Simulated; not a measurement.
`[SiH3]N[CH2][GeH3]` + `CC(O)=S` → `CC(=S)[O][GeH3]` + `CN[SiH3]` at 298.15 K and 1 bar (ligand exchange at a Ge–C bond).

Isolated molecules relaxed with PBE0-D4/def2-TZVP; ΔE leaves out vibrations. CCSD(T)/CBS is the MP2 limit (def2-TZVPP, def2-QZVPP) plus CCSD(T) − MP2 in def2-TZVPP, frozen cores. For Ge outer-core shells are correlated without core-valence functions, which leaves a few kJ/mol of doubt a bond. Scalar relativity is left out up to krypton. One conformer a species, not always the lowest.

```json
{"species": "`[SiH3]N[CH2][GeH3]`", "CCSD(T)/CBS energy (Eh)": "-2463.35379", "H − E (kJ/mol)": "265.3", "S (J/(mol·K))": "368.9"}
{"species": "`CC(O)=S`", "CCSD(T)/CBS energy (Eh)": "-551.45551", "H − E (kJ/mol)": "171.9", "S (J/(mol·K))": "295.7"}
{"species": "`CC(=S)[O][GeH3]`", "CCSD(T)/CBS energy (Eh)": "-2628.76657", "H − E (kJ/mol)": "212.3", "S (J/(mol·K))": "364.6"}
{"species": "`CN[SiH3]`", "CCSD(T)/CBS energy (Eh)": "-386.04948", "H − E (kJ/mol)": "224.3", "S (J/(mol·K))": "300.3"}
```

H − E and S are ideal-gas, rigid-rotor, harmonic terms from PBE0-D4/def2-TZVP, for one conformer and one mirror image of each species. 1 Eh = 2625.50 kJ/mol, R = 8.31446 J/(mol·K).

Q: By hand: ΔE, ΔH, ΔS and ΔG.

A: ΔE = (-2628.76657) + (-386.04948) − (-2463.35379) − (-551.45551) = -0.00675 Eh = -17.7 kJ/mol. Δ(H − E) = 212.3 + 224.3 − 265.3 − 171.9 = -0.6, so ΔH = -18.3 kJ/mol. ΔS = 364.6 + 300.3 − 368.9 − 295.7 = 0.3 J/(mol·K). ΔG = -18.3 − 298.15 × (0.3)/1000 = -18.4 kJ/mol.

Q: By hand: the equilibrium constant, and the temperature at which ΔG would vanish if ΔH and ΔS stayed fixed.

A: log₁₀ K = −ΔG/(RT ln 10) = 3.2. ΔH and −TΔS have one sign here, so there is no such temperature. One of them is within its doubt of zero, so this could turn.

The number of gas molecules stays the same, so ΔS is small and ΔH decides. A doubt of 5 kJ/mol in ΔE shifts log₁₀ K by 0.9 here. Other conformers and mirror images would add mixing entropy, several J/(mol·K) or more a flexible species. Modes under 60 cm⁻¹, often nearly free rotors, make the harmonic entropy too high. These are equilibria of isolated gas molecules and say nothing of rates. Largest T1 diagnostic: 0.017 (customary marks: 0.02 for closed shells, 0.045 for open ones).

Wall-clock times of runs on species here (8 to 13 atoms): PBE0-D4/def2-TZVPP single point (4 runs), 2.6 to 17 s each; MP2/def2-QZVPP single point (4 runs), 19 to 69 s each; PBE0-D4/def2-TZVP relaxation (4 runs), 24 s to 2.3 min each; PBE0-D4/def2-TZVP vibrational analysis (4 runs), 98 s to 4.2 min each; CCSD(T)/def2-TZVPP single point (4 runs), 53 s to 7.3 min each. They ran on 2 to 4 threads of Arm Neoverse V1 or Intel Xeon at 2.5 GHz (where recorded). Some hosts were shared, and the program was a development build.
